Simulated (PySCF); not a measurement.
## `C[NH][Ti]([NH]C)([NH]C)[NH]C`, C$_{4}$H$_{16}$N$_{4}$Ti

Geometry:
```csv
atom,x (Å),y (Å),z (Å)
Ti1,-0.122,-0.029,-0.072
N2,-0.176,-0.093,1.793
C3,0.609,0.885,2.513
H4,-0.235,-0.960,2.339
H5,1.621,0.521,2.774
H6,0.714,1.782,1.885
H7,0.122,1.186,3.457
N8,1.615,0.064,-0.766
C9,2.546,-0.945,-0.311
H10,2.115,0.943,-0.942
H11,3.100,-0.645,0.599
H12,1.984,-1.865,-0.090
H13,3.298,-1.183,-1.083
N14,-0.986,1.488,-0.731
C15,-2.048,2.180,-0.037
H16,-1.154,1.537,-1.744
H17,-3.050,1.777,-0.276
H18,-1.888,2.083,1.043
H19,-2.062,3.255,-0.286
N20,-0.963,-1.603,-0.633
C21,-0.817,-2.054,-2.000
H22,-1.925,-1.786,-0.317
H23,-1.546,-1.586,-2.689
H24,0.195,-1.805,-2.345
H25,-0.947,-3.147,-2.082
```

Computed, not measured: PySCF 2.14.0, GIAO PBE/def2-SVP (def2-TZVP on Ti) magnetisability, rotational g tensor and spin-rotation constants, non-relativistic, gas phase. Geometry: GFN2-xTB.

Question: Give the nuclear spin-rotation constants along the inertial axes (H = +C I·J) beside the isotropic shieldings.

Answer: Rotational constants 1.2511, 1.0916, 0.7902 GHz. A star marks the isotopologue with that one atom substituted, in its own axes.
```
atom  isotope  Caa (kHz)  Cbb (kHz)  Ccc (kHz)  mean (kHz)  σ (ppm)
  N2      14N      0.126      0.091      0.105       0.107     85.6
  H4       1H     -0.143     -0.136      0.077      -0.067     26.4
  H5       1H     -0.103      0.032     -0.081      -0.051     28.3
  H6       1H     -0.091     -0.095      0.007      -0.059     27.8
  H7       1H      0.006     -0.111     -0.049      -0.052     28.5
  N8      14N      0.131      0.094      0.099       0.108     87.1
 H10       1H     -0.131     -0.140      0.070      -0.067     26.6
 H11       1H     -0.095      0.025     -0.081      -0.050     28.3
 H12       1H     -0.080     -0.092      0.002      -0.057     27.7
 H13       1H     -0.008     -0.108     -0.042      -0.052     28.5
 N14      14N      0.194      0.082      0.072       0.116     82.9
 H16       1H     -0.095     -0.022     -0.035      -0.051     26.4
 H17       1H     -0.128      0.020     -0.055      -0.054     28.3
 H18       1H     -0.042     -0.043     -0.057      -0.047     27.7
 H19       1H     -0.056     -0.106     -0.013      -0.058     28.5
 N20      14N      0.162      0.078      0.091       0.110     86.4
 H22       1H     -0.120     -0.076      0.015      -0.060     26.7
 H23       1H     -0.121      0.035     -0.071      -0.053     28.4
 H24       1H     -0.056     -0.070     -0.027      -0.051     27.6
 H25       1H     -0.018     -0.113     -0.032      -0.054     28.5
  C3     13C*      0.187      0.163      0.131       0.160    158.5
```
For the geometry as given, no vibrational averaging.

Timing: the PySCF run behind this (25 atoms in its input) took 5 min of wall time on one thread of Intel Xeon at 2.5 GHz, with a peak memory of 1.4 GiB. The host was shared, so the time is rough.
